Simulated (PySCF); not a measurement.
A survey of 17O NMR shifts

PySCF 2.14 calculation with GFN2-xTB geometry and GIAO PBE0/pcSseg-1 shieldings; single conformer, no solvent, fast rotation and ring inversion assumed for equivalent nuclei, non-relativistic Hamiltonian.

Shieldings were converted by a linear fit to measured shifts: 17O: δ = 266.70 − 0.911σ (rms 10.7 ppm, 155 shifts, 12.2 ppm with the 3 outliers that the fit left out vs liquid water, solution or neat liquid). Occasional misses reach two or three times the rms, and more in compound classes unlike the fitted ones.

Give the 17O shifts of `C=CCC[SiH2]O`, `CC(=O)CC(=O)OCC(=O)O`, `F[SiH2][C@@H]1CCCO[C@@H](F)C1`, `FC(F)(F)[C@@]1(F)CCCOC1`, `C=CCCO[SiH3]`, `N#C/C=C/[SiH2]OC1CC1`, `C[C@@H]1C[SiH2][C@H](OC(F)F)C1`, `CCOC1(C(F)F)C[SiH2]C1`.

## Answers


```
                                                                 compound                environment  δ (ppm)
                                                             C=CCC[SiH2]O     oxygen bonded to Si, H    -21.6
[CH3:1][C:2](=[O:3])[CH2:4][C:5](=[O:6])[O:7][CH2:8][C:9](=[O:10])[OH:11]          O3: ketone oxygen    585.0
[CH3:1][C:2](=[O:3])[CH2:4][C:5](=[O:6])[O:7][CH2:8][C:9](=[O:10])[OH:11]  O6: ester carbonyl oxygen    356.1
[CH3:1][C:2](=[O:3])[CH2:4][C:5](=[O:6])[O:7][CH2:8][C:9](=[O:10])[OH:11]       O10: carbonyl oxygen    355.7
[CH3:1][C:2](=[O:3])[CH2:4][C:5](=[O:6])[O:7][CH2:8][C:9](=[O:10])[OH:11]    O7: ester alkoxy oxygen    151.7
[CH3:1][C:2](=[O:3])[CH2:4][C:5](=[O:6])[O:7][CH2:8][C:9](=[O:10])[OH:11]  O11: acid hydroxyl oxygen    143.3
                                            F[SiH2][C@@H]1CCCO[C@@H](F)C1               ether oxygen     56.7
                                                  FC(F)(F)[C@@]1(F)CCCOC1               ether oxygen    -14.3
                                                             C=CCCO[SiH3]     oxygen bonded to C, Si    -25.4
                                                     N#C/C=C/[SiH2]OC1CC1     oxygen bonded to C, Si    -15.7
                                           C[C@@H]1C[SiH2][C@H](OC(F)F)C1               ether oxygen     69.3
                                                    CCOC1(C(F)F)C[SiH2]C1               ether oxygen     47.9
```

In solution the two oxygens of a carboxylic acid give one averaged line by proton exchange, and hydrogen bonding shields acid and N–H amide carbonyl oxygens by tens of ppm; neither is in these numbers.

Cost: 8 timed runs behind this (PBE0/pcSseg-1 NMR shielding; inputs of 16 to 22 atoms) took 8.7 s to 5.2 min of wall time each (median 87 s), on one thread of various AMD EPYC, Arm Neoverse and Intel Xeon processors. The hosts were shared with other jobs, which can slow a run.
